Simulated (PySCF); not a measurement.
Isomers of C7H9N3, one GFN2-xTB conformer each. Single-point energies are computed at PBE0/pcSseg-1 (PySCF, gas phase, no added dispersion term), electronic only.

Question: Rank them by PBE0/pcSseg-1 energy, lowest first (kJ/mol).
A. `[CH:1]#[C:2][CH2:3][n:4]1[n:5][n:6][c:7]([CH3:8])[c:9]1[CH3:10]` with C2–C3–N4–N5 114°
B. `[CH:1]#[C:2][c:3]1[n:4][n:5][cH:6][n:7]1[CH2:8][CH2:9][CH3:10]` with C6–N7–C8–C9 -98°, N7–C8–C9–C10 64°
C. `[N:1]#[C:2][C@@H:3]1[CH2:4][C@@H:5]([C:6]#[N:7])[CH:8]1[CH2:9][NH2:10]` with C5–C8–C9–N10 176°, C8–C9–N10–H 61° and -59°, C2–C3–C4–C5 -131°, C3–C4–C5–C6 -103°, C4–C5–C8–C9 -132°, C2–C3–C8–C5 132°

Answer: C (0.0), B (71.2), A (104.8).

As drawn, the lowest has a four-membered ring, a C≡N group and an N–H bond, which the highest lacks; the highest has an aromatic ring, a C≡C bond and an N–N linkage, which the lowest lacks. GFN2-xTB itself gives, in the same order: 90.5, 0.0, 37.0. GFN2-xTB puts C#Cc1nncn1CCC lowest instead; measured from each level's own lowest isomer, the values differ by up to 90.5 kJ/mol (N#C[C@@H]1C[C@@H](C#N)C1CN: 90.5 against 0.0).

Which frontier levels, dipoles and rotational constants go with these structures?

| SMILES | HOMO (eV, PBE0/pcSseg-1) | LUMO (eV) | dipole (D) | A, B, C (MHz) |
| --- | --- | --- | --- | --- |
| N#C[C@@H]1C[C@@H](C#N)C1CN | -7.35 | -0.13 | 2.02 | 1912, 1043, 732.9 |
| C#Cc1nncn1CCC | -7.22 | -0.90 | 6.31 | 1690, 1323, 849.3 |
| C#CCn1nnc(C)c1C | -6.90 | 0.04 | 4.75 | 2595, 975.4, 803.5 |

Run times: 3 timed runs behind this (PBE0/pcSseg-1 NMR shielding; inputs of 19 atoms) took 33 s to 2 min of wall time each, on one thread of Arm Neoverse V2 (where recorded). Some hosts were shared with other jobs.
